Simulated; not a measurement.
Species: the carbon ion C+. Configuration: [He] 2s2 2p1 (the NIST ground configuration). Calculated with a radial shooting solver on a logarithmic mesh with Libxc functionals: scalar-relativistic Kohn-Sham, PBEsol, spin-polarised, spherical densities, finite nucleus; open shells are filled with parallel spins first; Fermi nuclear charge, rms radius 2.4702 fm.

Normalised radial functions P(r) = r R(r), r in bohr:

r,1s down,2s down,2p down
0.01143,0.2956,0.0706,0.0009
0.01408,0.3581,0.0855,0.0014
0.01733,0.4323,0.1032,0.0021
0.02117,0.5159,0.1231,0.0031
0.02607,0.6167,0.1470,0.0046
0.03209,0.7323,0.1744,0.0068
0.03951,0.8624,0.2050,0.0100
0.04865,1.0054,0.2382,0.0148
0.0599,1.1577,0.2730,0.0218
0.07375,1.3130,0.3074,0.0317
0.0908,1.4619,0.3382,0.0458
0.1109,1.5871,0.3604,0.0646
0.1365,1.6832,0.3702,0.0912
0.1681,1.7272,0.3597,0.1272
0.207,1.7031,0.3210,0.1743
0.2548,1.5998,0.2468,0.2341
0.3138,1.4170,0.1325,0.3075
0.3863,1.1688,-0.0222,0.3931
0.4756,0.8843,-0.2098,0.4875
0.5809,0.6130,-0.4055,0.5801
0.7153,0.3705,-0.6011,0.6695
0.8806,0.1929,-0.7581,0.7390
1.084,0.0836,-0.8435,0.7720
1.335,0.0290,-0.8357,0.7545
1.644,0.0076,-0.7354,0.6818
2.024,0.0014,-0.5692,0.5622
2.491,0.0002,-0.3817,0.4166
3.043,0.0000,-0.2230,0.2782
3.747,0.0000,-0.1057,0.1580
4.613,0.0000,-0.0396,0.0745
5.68,0.0000,-0.0112,0.0280

1s down: eigenvalue -286.56 eV, 0 radial nodes, <r> = 0.271 bohr, 90 % of the charge inside 0.486 bohr. 2s down: eigenvalue -24.559 eV, 1 radial node at r = 0.376 bohr, <r> = 1.48 bohr, 90 % of the charge inside 2.33 bohr. 2p down (empty): eigenvalue -15.867 eV, 0 radial nodes, <r> = 1.53 bohr, 90 % of the charge inside 2.57 bohr.

Timing: the run behind this took 0.1 s on one thread (processor not recorded).
